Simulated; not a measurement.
Problem. Species: Bh15+. Configuration: [Rn] 5f5.5 7p0.5 (fractional occupations, a model configuration). Calculated with a radial shooting solver on a logarithmic mesh with Libxc functionals: Dirac Kohn-Sham, exchange-only LDA, spin-unpolarised, spherical densities, finite nucleus; open shells fill j = l - 1/2 first; Fermi nuclear charge, rms radius 5.97 fm (estimated from 0.836 A^(1/3) + 0.57 fm). Some entries of the table are withheld. Estimate them.

orbital  occ.  eigenvalue (eV)  <1/r> (bohr^-1)  <r> (bohr)
1s1/2       2        -169450.4            166.0     0.01071
2s1/2       2        -33939.91            43.74     0.04397
2p1/2       2        -33008.04            44.08     0.03456
2p3/2       4        -24628.48            27.21     0.04707
3s1/2       2        -9214.562            15.52      0.1158
3p1/2       2        -8765.120            15.51      0.1075
3p3/2       4        -6760.468            11.02      0.1297
3d3/2       4        -6052.305            10.92      0.1109
3d5/2       6        -5690.246            10.19      0.1171
4s1/2       2        -2791.511            6.643      0.2486
4p1/2       2        -2575.642            6.557      0.2444
4p3/2       4        -2013.381            5.018      0.2858
4d3/2       4        -1674.552            4.853      0.2777
4d5/2       6        -1579.315            4.592      0.2890
4f5/2       6        -1133.996            4.375      0.2686
4f7/2       8        -1106.429            4.277      0.2739
5s1/2       2        -922.8116              (1)      0.4926
5p1/2       2        -828.2286            2.987      0.5018
5p3/2       4        -667.5371            2.404      0.5796
5d3/2       4        -527.1267              (2)      0.6117
5d5/2       6        -502.5997              (3)      0.6341
6s1/2       2        -369.9258            1.498      0.9444
5f5/2     5.5        -335.2065            1.813      0.7116
6p1/2       2              (4)            1.420      0.9880
5f7/2       0        -329.6843            1.779      0.7231
6p3/2       4              (5)            1.197       1.123
7p1/2     0.5        -180.5817           0.7986       1.725
7p3/2       0        -162.8124           0.7065       1.904

Solution. 
(1) 5s1/2 <1/r> (bohr^-1): 3.087
(2) 5d3/2 <1/r> (bohr^-1): 2.219
(3) 5d5/2 <1/r> (bohr^-1): 2.118
(4) 6p1/2 eigenvalue (eV): -332.6691
(5) 6p3/2 eigenvalue (eV): -287.3057

The calculation behind this took 0.17 s (wall time) on one thread (processor not recorded).
